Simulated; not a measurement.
Bk, 97 electrons, occupied as [Xe] 4f14 5d10 5f9 6s1 6p6 7s2 6d1 (not the ground configuration).

Method: scalar-relativistic Kohn-Sham, MS2 meta-GGA, spin-polarised, spherical densities, finite nucleus; open shells are filled with parallel spins first (spin-orbit coupling, left out, can overturn this in heavy ions); meta-GGA in the generalised Kohn-Sham scheme; Fermi nuclear charge, rms radius 5.82 fm (estimated from 0.836 A^(1/3) + 0.57 fm); computed with a radial shooting solver on a logarithmic mesh with Libxc functionals.

Energy parts (hartree):
part                       energy
total                 -32045.8196
kinetic                38541.9094
electron-nucleus      -81898.6654
Hartree                11828.7218
exchange-correlation    -517.7853

Orbitals (lengths in bohr, moments of r in powers of bohr; r(90%) holds 90 % of the orbital's charge):
orbital,occ.,eigenvalue (hartree),<r>,r(90%),<r^4>
1s up,1,-4855.975,0.01260,0.0235,1.470e-07
1s down,1,-4855.972,0.01260,0.0235,1.470e-07
2s up,1,-927.4918,0.05282,0.0827,0.00001957
2s down,1,-927.4880,0.05282,0.0827,0.00001957
2p up,3,-755.4366,0.04999,0.0819,0.00001887
2p down,3,-755.4329,0.04999,0.0819,0.00001887
3s up,1,-238.4213,0.1364,0.201,0.0006876
3s down,1,-238.4028,0.1364,0.201,0.0006874
3p up,3,-191.1738,0.1419,0.212,0.0008566
3p down,3,-191.1519,0.1419,0.212,0.0008565
3d up,5,-153.4183,0.1295,0.200,0.0006675
3d down,5,-153.3986,0.1295,0.200,0.0006674
4s up,1,-62.83321,0.2937,0.419,0.01349
4s down,1,-62.82119,0.2937,0.419,0.01349
4p up,3,-47.40943,0.3185,0.459,0.01924
4p down,3,-47.39844,0.3185,0.459,0.01923
4d up,5,-32.99927,0.3297,0.486,0.02385
4d down,5,-32.98255,0.3296,0.486,0.02382
4f up,7,-18.18771,0.3215,0.495,0.02532
4f down,7,-18.15913,0.3214,0.494,0.02525
5s up,1,-14.34821,0.6025,0.848,0.2293
5s down,1,-14.28152,0.6017,0.847,0.2279
5p up,3,-9.49780,0.6805,0.966,0.3831
5p down,3,-9.41229,0.6788,0.963,0.3793
5d up,5,-4.67184,0.7897,1.15,0.7521
5d down,5,-4.55733,0.7869,1.14,0.7440
6s up,1,-2.16769,1.319,1.87,5.428
6s down,0,-2.03078,1.331,1.89,5.663
6p up,3,-1.01774,1.648,2.38,14.16
6p down,3,-0.91024,1.679,2.44,15.55
5f up,7,-0.31255,1.188,1.90,6.710
7s up,1,-0.17990,3.695,5.43,374.8
5f down,2,-0.17812,1.223,1.99,8.991
7s down,1,-0.15360,3.907,5.77,476.1
6d up,1,-0.09002,3.004,4.83,249.0
6d down,0,-0.04278,3.448,5.74,532.0
7p up,0,-0.04213,5.704,8.64,2452

The highest occupied level is 6d up at -2.449 eV. The configuration is held as typed, so some empty levels lie below it. Spin moment in Bohr magnetons: 7. The electron density at the nucleus is 1.054e+07 e/bohr^3 (large components only). The spin density at the nucleus is 2442 e/bohr^3 (1s 8, 2s 2, 3s -21, 4s 26, 5s -38, 6s 2429, 7s 36). Summed over all electrons, <r^2> = 95.51 bohr^2, which gives a Langevin (diamagnetic) susceptibility term of -75.6 x 10^-6 cm^3/mol.

The run behind this took 0.34 s of wall time on one thread (processor not recorded).
